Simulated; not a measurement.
Harmonic frequencies (cm⁻¹) at PBE0-D4/def2-TZVP from the program: 107, 273, 370, 420, 530, 550, 647, 681, 803, 848, 992, 1088, 1133, 1254, 1370, 2242, 2252, 3111.

(1) Which molecule is it?
A. `N=C(F)[SiH3]`
B. `OC1(F)[SiH2][Se]1`
C. `[SiH3][SiH]1[O][AlH]1`
D. `FC1O[SiH2][Se]1`

## Answers

(1) D.

Wall-clock times of runs on species here: PBE0-D4/def2-TZVP vibrational analysis (4 runs), 77 s to 2.3 min each. They ran on 2 to 4 threads of Arm Neoverse V2 (where recorded). Some shared hosts; development build.
